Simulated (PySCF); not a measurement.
Correlation energy of Ni (nickel, neutral)

[Ar] 3d9 4s1, high-spin 3D determinant (an excited configuration). All numbers are calculated (PySCF 2.14, no relativity, point nucleus, in def2-TZVPPD (6s6p4d2f1g, 67 functions)). Frozen: [Ar]; 10 electrons correlated.

```json
{"level": "CCSD", "correlation energy (mhartree)": "-353.87"}
{"level": "(T)", "correlation energy (mhartree)": "-15.08"}
{"level": "CCSD(T)", "correlation energy (mhartree)": "-368.95"}
```

Diagnostics: T1 = 0.023, D1 = 0.0611, largest double amplitude 0.024.

Cost of the coupled-cluster step: roughly 23 core-seconds, for 10 correlated electrons.
